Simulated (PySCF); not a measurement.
Molecule: `InChI=1S/C6H8FN/c1-2-3-6(7)4-5-8/h2,6H,1,3-4H2/t6-/m0/s1`.

Bonds (- single, = double, # triple, : aromatic): C1=C2, C2-C3, C3-C4, C4-F5, C4-C6, C6-C7, C7#N8. C1 carries H9, H10; C2 carries H11; C3 carries H12, H13; C4 carries H14; C6 carries H15, H16. Stereochemistry as in C=CC[C@H](F)CC#N. H9 is cis to C3; H12, H16 are pro-R; H13, H15 are pro-S; H10 is trans to C3.

Frames of a GFN2-xTB Langevin trajectory at 600 K; GIAO PBE0/pcSseg-1 shieldings in PySCF, gas phase, non-relativistic; equivalent atoms averaged within each frame.

Chemical shifts δ = σref − σ; ¹³C (186.93 ppm), ¹H (31.72 ppm) against TMS; ¹⁹F (170.95 ppm) vs CFCl3; ¹⁵N (267.73 ppm) vs NH3, all at this level. The references are static minima.

How do the shifts (ppm) fluctuate along the trajectory?

Answers


| time (fs) | C2 | C7 | C1 | C4 | C3 | C6 | F5 | N8 | H11 | H10 |
| --- | --- | --- | --- | --- | --- | --- | --- | --- | --- | --- |
| 250 | 132.0 | 123.2 | 119.6 | 87.0 | 41.4 | 39.4 | -203.4 | 318.1 | 6.22 | 6.21 |
| 425 | 145.2 | 122.2 | 127.4 | 94.2 | 49.4 | 35.6 | -194.3 | 310.7 | 6.65 | 6.92 |
| 625 | 135.1 | 129.2 | 116.5 | 105.6 | 42.6 | 27.1 | -179.3 | 327.9 | 7.11 | 5.07 |
| 800 | 142.4 | 110.5 | 129.3 | 95.2 | 62.2 | 30.7 | -101.4 | 291.9 | 4.78 | 6.74 |
| 1000 | 144.9 | 114.0 | 134.9 | 99.9 | 36.7 | 21.8 | -153.3 | 298.8 | 6.42 | 5.17 |
| mean of frames | 139.9 | 119.8 | 125.5 | 96.4 | 46.5 | 30.9 | -166.3 | 309.5 | 6.23 | 6.02 |
| standard deviation | 6.0 | 7.5 | 7.5 | 6.9 | 9.9 | 6.9 | 40.9 | 14.5 | 0.88 | 0.86 |

5 frames give an uncertainty of the mean of about the standard deviation over 2.2 at best, since frames this close in time may not be independent; classical motion lacks zero-point vibration, and the reference would need the same averaging.

Timing: 5 timed runs behind this (PBE0/pcSseg-1 NMR shielding; inputs of 16 atoms) took 20 to 26 s of wall time each (median 20 s), on one thread of Intel Xeon Platinum 8488C. The hosts were shared with other jobs, which can slow a run.
